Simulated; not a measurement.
Species: Ti19+. Configuration: [He] 2s1 (the NIST ground configuration). All-electron calculation, Dirac Kohn-Sham, PBE, spin-unpolarised, spherical densities, finite nucleus; Fermi nuclear charge, rms radius 3.5921 fm. Program: a radial shooting solver on a logarithmic mesh with Libxc functionals.

Radial electron density D(r) = 4 pi r^2 rho(r):

```
   r/bohr * D(r) (the largest magnitude, 24.4, reaches the edge; | marks zero)
 0.003701 | *
 0.004485 |  *
 0.005434 |    *
 0.006584 |      *
 0.007978 |        *
 0.009666 |            *
  0.01171 |                *
  0.01419 |                     *
   0.0172 |                           *
  0.02083 |                                  *
  0.02525 |                                         *
  0.03059 |                                                *
  0.03706 |                                                    *
  0.04491 |                                                      *
  0.05441 |                                                    *
  0.06593 |                                             *
  0.07989 |                                   *
   0.0968 |                         *
   0.1173 |               *
   0.1421 |          *
   0.1722 |        *
   0.2086 |        *
   0.2528 |        *
   0.3063 |       *
   0.3712 |    *
   0.4497 | *
   0.5449 |*
   0.6603 *
      0.8 *
   0.9694 *
```

D(r) has 2 maxima, at r = 0.0446, 0.235 bohr, and minima at 0.179 bohr, inside which lie 2.11 electrons.

Run time: the run behind this took 0.02 s of wall time on one thread (processor not recorded).
